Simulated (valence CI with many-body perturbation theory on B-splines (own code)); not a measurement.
Lr⁷⁰⁺: electric-dipole lines

Calculated by relativistic CI+MBPT: five valence electrons over a frozen Dirac-Fock core [Ar] 3d10, radial functions for each j: 9 s, 9 p, 8 d, 6 f, 3 g, 1 h, with the one-electron correlation potential Σ1 (screened to all orders), the two-electron term Σ2, the three-electron term Σ3, Breit, model QED; selected single and double excitations, second order for the rest (own B-spline code, finite nucleus).

The last digits are not significant, and no measured levels were compared; by estimate large intervals hold to a few tenths of a per cent, small ones and those within an open d or f shell to about a per cent. Among the levels kept, up to 550 cm⁻¹ of a level comes from second order outside the variational space, and about a tenth of that is noise between levels of different J, which matters for small intervals.

Lines 51 to 100 of 228 in falling wavelength, among levels below 1264.2 eV, chosen from the strongest by gf and those to the six lowest levels. Wavelengths and rates use the calculated energies. Electric multipoles are in the length gauge, E1 and E2 with the static RPA response of the core. Weak lines are less certain than strong ones. Lines between different terms over intervals too small for the method are left out, as are lines whose strength nearly cancels. Where a level lies close to another of its J and parity, the split of strength between their lines is uncertain. The highest levels of a list are the least certain.

Levels are named by their leading jj configuration (3d3/2^4 stands for four electrons in 3d with j = 3/2), which in mixed levels can hold well under half, so a name can repeat and another be missing. Letters in brackets count levels of one name in rising energy.

```csv
λ vac (Å),Upper,Lower,A (s⁻¹),S (a.u.) with core polarisation,S without
52.60,(4s 4p1/2^2 4p3/2 4d3/2) J=3/2 [a],(4s 4p1/2^2 4p3/2^2) J=1/2,1.63e+10,4.68e-03,4.88e-03
52.47,(4s^2 4p1/2 4d3/2^2) J=5/2,(4s^2 4p1/2 4p3/2 4d3/2) J=5/2 [b],1.89e+10,8.09e-03,8.44e-03
51.66,(4s^2 4p1/2 4d3/2 4d5/2) J=7/2,(4s^2 4p1/2 4p3/2 4d5/2) J=7/2 [b],8.89e+09,4.84e-03,5.05e-03
51.06,(4s^2 4p1/2 4d3/2 4d5/2) J=5/2,(4s^2 4p1/2 4p3/2 4d5/2) J=7/2 [b],1.13e+10,4.45e-03,4.64e-03
51.05,(4s^2 4p1/2 4p3/2 4d3/2) J=3/2 [a],(4s^2 4p1/2 4p3/2^2) J=1/2,1.53e+10,4.01e-03,4.18e-03
51.04,(4s^2 4p1/2 4p3/2 4d3/2) J=1/2 [a],(4s^2 4p1/2 4p3/2^2) J=1/2,1.48e+10,1.94e-03,2.02e-03
49.46,(4s^2 4p1/2 4d3/2 4d5/2) J=3/2 [a],(4s^2 4p1/2 4p3/2 4d5/2) J=5/2 [b],1.96e+10,4.67e-03,4.86e-03
49.09,(4s^2 4p1/2 4p3/2 4d3/2) J=5/2 [a],(4s^2 4p1/2 4p3/2^2) J=5/2,3.61e+10,1.26e-02,1.32e-02
48.77,(4s^2 4p1/2 4p3/2 4d3/2) J=3/2 [a],(4s^2 4p1/2 4p3/2^2) J=5/2,3.83e+10,8.78e-03,9.16e-03
48.30,(4s 4p1/2^2 4p3/2 4d3/2) J=3/2 [b],(4s 4p1/2^2 4p3/2^2) J=3/2,5.18e+10,1.15e-02,1.20e-02
48.18,(4s^2 4p1/2 4d3/2 4d5/2) J=7/2,(4s^2 4p1/2 4p3/2 4d5/2) J=5/2 [a],1.80e+10,7.94e-03,8.26e-03
47.98,(4s 4p1/2^2 4p3/2 4d3/2) J=3/2 [b],(4s 4p1/2^2 4p3/2^2) J=1/2,1.94e+10,4.23e-03,4.42e-03
47.79,(4s 4p1/2^2 4p3/2 4d3/2) J=5/2 [a],(4s 4p1/2^2 4p3/2^2) J=5/2,3.15e+10,1.02e-02,1.06e-02
47.63,(4s 4p1/2^2 4p3/2 4d3/2) J=3/2 [a],(4s 4p1/2^2 4p3/2^2) J=5/2,6.61e+10,1.41e-02,1.47e-02
47.59,(4s^2 4p1/2 4p3/2 4d3/2) J=5/2 [a],(4s^2 4p1/2 4p3/2^2) J=3/2,5.33e+07,1.70e-05,1.82e-05
47.52,(4s^2 4p1/2 4d3/2^2) J=1/2,(4s^2 4p1/2 4p3/2 4d3/2) J=1/2 [b],4.39e+10,4.65e-03,4.85e-03
47.42,(4s^2 4p1/2 4p3/2 4d3/2) J=7/2,(4s^2 4p1/2 4p3/2^2) J=5/2,1.07e+10,4.49e-03,4.68e-03
47.29,(4s^2 4p1/2 4p3/2 4d3/2) J=3/2 [a],(4s^2 4p1/2 4p3/2^2) J=3/2,2.15e+10,4.49e-03,4.67e-03
47.29,(4s^2 4p1/2 4p3/2 4d3/2) J=1/2 [a],(4s^2 4p1/2 4p3/2^2) J=3/2,2.59e+10,2.70e-03,2.81e-03
47.23,(4s^2 4p1/2 4d3/2 4d5/2) J=7/2,(4s^2 4p1/2 4p3/2 4d5/2) J=9/2,1.73e+10,7.19e-03,7.49e-03
47.21,(4s^2 4p1/2^2 4d3/2) J=3/2,(4s^2 4p1/2^2 4p3/2) J=3/2,6.20e+10,1.29e-02,1.34e-02
46.73,(4s 4p1/2^2 4p3/2 4d3/2) J=1/2 [b],(4s 4p1/2^2 4p3/2^2) J=3/2,4.91e+10,4.94e-03,5.15e-03
46.57,(4s^2 4p1/2 4p3/2 4f5/2) J=7/2 [a],(4s^2 4p1/2 4p3/2 4d5/2) J=7/2 [b],1.69e+10,6.73e-03,7.00e-03
46.56,(4s^2 4p1/2 4d3/2 4d5/2) J=9/2,(4s^2 4p1/2 4p3/2 4d5/2) J=9/2,6.24e+10,3.11e-02,3.23e-02
46.36,(4s^2 4p1/2 4d3/2^2) J=5/2,(4s^2 4p1/2 4p3/2 4d3/2) J=3/2 [a],2.64e+10,7.80e-03,8.11e-03
46.21,(4s 4p1/2^2 4p3/2 4d3/2) J=7/2,(4s 4p1/2^2 4p3/2^2) J=5/2,1.60e+10,6.22e-03,6.50e-03
46.10,(4s^2 4p1/2 4d3/2^2) J=3/2,(4s^2 4p1/2 4p3/2 4d3/2) J=3/2 [b],2.05e+10,3.96e-03,4.11e-03
46.08,(4s^2 4p1/2 4d3/2^2) J=5/2,(4s^2 4p1/2 4p3/2 4d3/2) J=5/2 [a],3.53e+10,1.02e-02,1.07e-02
45.82,(4s^2 4p1/2 4d3/2 4d5/2) J=1/2,(4s^2 4p1/2 4p3/2 4d5/2) J=3/2 [a],3.94e+10,3.74e-03,3.89e-03
45.58,(4s^2 4p1/2 4d3/2 4d5/2) J=7/2,(4s^2 4p1/2 4p3/2 4d5/2) J=7/2 [a],1.19e+10,4.44e-03,4.61e-03
45.42,(4s^2 4p1/2 4d3/2^2) J=3/2,(4s^2 4p1/2 4p3/2 4d3/2) J=5/2 [b],3.28e+10,6.07e-03,6.34e-03
44.59,(4s^2 4p1/2 4p3/2 4d3/2) J=3/2 [b],(4s^2 4p1/2 4p3/2^2) J=1/2,1.03e+10,1.80e-03,1.88e-03
44.42,(4s^2 4p1/2 4p3/2 4d3/2) J=1/2 [b],(4s^2 4p1/2 4p3/2^2) J=1/2,2.77e+09,2.39e-04,2.45e-04
43.81,(4s 4p1/2^2 4p3/2 4d3/2) J=3/2 [b],(4s 4p1/2^2 4p3/2^2) J=5/2,2.02e+10,3.36e-03,3.49e-03
43.70,(4s^2 4p1/2^2 4f5/2) J=5/2,(4s^2 4p1/2^2 4d5/2) J=5/2,2.40e+10,5.93e-03,6.15e-03
43.45,(4s^2 4p1/2 4p3/2 4d3/2) J=5/2 [b],(4s^2 4p1/2 4p3/2^2) J=5/2,7.53e+09,1.83e-03,1.91e-03
42.85,(4s^2 4p1/2 4p3/2 4d3/2) J=3/2 [b],(4s^2 4p1/2 4p3/2^2) J=5/2,7.02e+09,1.09e-03,1.12e-03
42.27,(4s^2 4p1/2 4p3/2 4d3/2) J=5/2 [b],(4s^2 4p1/2 4p3/2^2) J=3/2,7.31e+09,1.64e-03,1.70e-03
41.72,(4s^2 4p1/2 4d3/2^2) J=1/2,(4s^2 4p1/2 4p3/2 4d3/2) J=3/2 [a],4.30e+10,3.08e-03,3.20e-03
41.70,(4s^2 4p1/2 4p3/2 4d3/2) J=3/2 [b],(4s^2 4p1/2 4p3/2^2) J=3/2,2.77e+09,3.97e-04,4.08e-04
41.68,(4s^2 4p1/2 4d3/2 4d5/2) J=3/2 [b],(4s^2 4p1/2 4p3/2 4d5/2) J=5/2 [a],2.08e+10,2.98e-03,3.08e-03
41.55,(4s^2 4p1/2 4p3/2 4d3/2) J=1/2 [b],(4s^2 4p1/2 4p3/2^2) J=3/2,4.95e+10,3.51e-03,3.65e-03
41.43,(4s^2 4p1/2 4p3/2 4f5/2) J=7/2 [b],(4s^2 4p1/2 4p3/2 4d5/2) J=7/2 [a],2.43e+10,6.83e-03,7.08e-03
40.19,(4s^2 4p1/2 4p3/2^2) J=3/2,(4s^2 4p1/2^2 4d3/2) J=3/2,7.32e+03,9.37e-10,1.93e-09
39.18,(4s^2 4p1/2 4p3/2^2) J=5/2,(4s^2 4p1/2^2 4d3/2) J=3/2,7.70e+07,1.37e-05,1.39e-05
38.44,(4s^2 4p1/2^2 4f7/2) J=7/2,(4s^2 4p1/2^2 4d5/2) J=5/2,5.52e+11,1.24e-01,1.28e-01
37.82,(4s^2 4p1/2 4p3/2^2) J=1/2,(4s^2 4p1/2^2 4d3/2) J=3/2,1.08e+06,5.78e-08,6.58e-08
34.02,(4s^2 4p1/2 4p3/2 4d5/2) J=7/2 [a],(4s^2 4p1/2 4p3/2^2) J=5/2,3.14e+09,4.88e-04,5.07e-04
33.99,(4s^2 4p1/2 4p3/2 4d5/2) J=3/2 [a],(4s^2 4p1/2 4p3/2^2) J=1/2,8.24e+09,6.39e-04,6.64e-04
33.65,(4s 4p1/2^2 4p3/2 4d5/2) J=3/2 [a],(4s 4p1/2^2 4p3/2^2) J=3/2,4.93e+11,3.71e-02,3.86e-02
```

Run time: the run behind this took 3.9 min (wall time) on one thread of Arm Neoverse V1. The host was shared, so the time is rough.
